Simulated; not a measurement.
Program: an electronic-structure code. Geometries: PBE0-D4/def2-TZVP. ΔE: electronic, gas phase. CBS: MP2 limit from def2 TZ/QZ plus the TZ coupled-cluster correction, frozen cores. This one scheme is used for every species. Functionals use def2-TZVPP. B3LYP here is the variant with VWN-RPA as its local correlation; programs differ in this. For Se outer-core shells are correlated without core-valence functions, which leaves a few kJ/mol of doubt a bond. Scalar relativity is left out up to krypton. Each species was taken in one conformer, which may not be the lowest.

`S=C[SiH2][SeH]` + `BS` → `SB[SiH2][SeH]` + `C=S`  (formal exchange of groups at the Si–C bond)

```tsv
level	ΔE (kcal/mol)	difference from CCSD(T)/CBS
PBE-D4	0.8	-1.4
r2SCAN-D4	2.0	-0.2
PBE0-D4	0.9	-1.3
B3LYP-D4	2.5	0.3
ωB97X-V	1.8	-0.4
ωB97M-V	2.6	0.4
B2PLYP	3.1	0.9
PBE	1.1	-1.1
r2SCAN	2.0	-0.2
PBE0	1.2	-1.0
B3LYP	3.0	0.8
HF/def2-TZVPP	4.1	1.9
MP2/def2-TZVPP	3.4	1.2
SCS-MP2/def2-TZVPP	3.6	1.4
CCSD/def2-TZVPP	2.1	-0.1
CCSD(T)/def2-TZVPP	1.9	-0.3
HF/def2-QZVPP	4.3	2.1
MP2/def2-QZVPP	3.6	1.4
SCS-MP2/def2-QZVPP	3.8	1.6
HF/CBS(def2)	4.3	2.1
MP2/CBS(def2)	3.7	1.5
CCSD/CBS(def2)	2.3	0.1
CCSD(T)/CBS	2.2	0
```

Largest T1 diagnostic among the species: 0.016.

CCSD(T)/CBS has its own doubt, a few kJ/mol and more with outer-core shells, so smaller differences from it don't rank the levels.

Wall-clock times of runs on species here (4 to 9 atoms): PBE-D4/def2-TZVPP single point (4 runs), 0.66 to 2.6 s each; CCSD(T)/def2-TZVPP single point (4 runs), 1.5 to 98 s each. They ran on 2 to 4 threads of various AMD EPYC, Arm Neoverse and Intel Xeon processors. The hosts were shared, and the program was a development build.
